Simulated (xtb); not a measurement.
HCu, triplet, from a rough starting geometry (GFN-xTB shapes and energies of metal compounds can be far from the true ones) (the ground state of CuH is a closed-shell singlet, so this triplet is an excited state).

xtb was given this input:
```
$ xtb mol.xyz --gfn 2 --uhf 2 --opt vtight --json

# file mol.xyz
2

Cu     0.32643812     0.12584899    -0.55755329
H     -0.44536653    -0.10354856     0.58978335
```

Question: What does this run give for the total energy at the end of the optimisation, dipole moment?

Answer: 
```yaml
total_energy_at_the_end_of_the_optimisation: -4.239327 Ha
dipole_moment: 1.00 D
```
